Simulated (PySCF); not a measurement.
**Radial density of Rn⁷⁵⁺ (radon, charge +75)**

r2SCAN0, [Ne] 3s1, 2S determinant. All numbers are calculated (PySCF 2.14, scalar relativity by spin-free X2C-1e, in an even-tempered Gaussian basis (17 s from 25 bohr⁻², ratio 2.5; 12 p from 33 bohr⁻², ratio 2.5; 4 d from 120 bohr⁻², ratio 2.7; 4 f from 180 bohr⁻², ratio 2.7)).

```
r (bohr)  4πr²ρ (e/bohr)  4πr²(ρα − ρβ)
  0.0181           96.38        -0.0037
  0.0304           111.8         2.0712
  0.0512           132.8         2.5090
  0.0861           52.48         0.8934
   0.145           11.58         8.8117
   0.244           1.449         1.4421
   0.410        0.009399         0.0094
```

Densities and radii are taken from the X2C orbitals without a picture-change correction, which distorts them close to the nucleus.

Spin-orbit coupling, which splits the p, d and f shells strongly at this Z, is absent.

(1) Where is the radial spin density 4πr²(ρα − ρβ) most negative, and why is it negative at all?

## Answers

(1) Around r = 0.0181 bohr, down to -0.0037 e/bohr: exchange with the open shell polarises the paired shells in an unrestricted calculation.
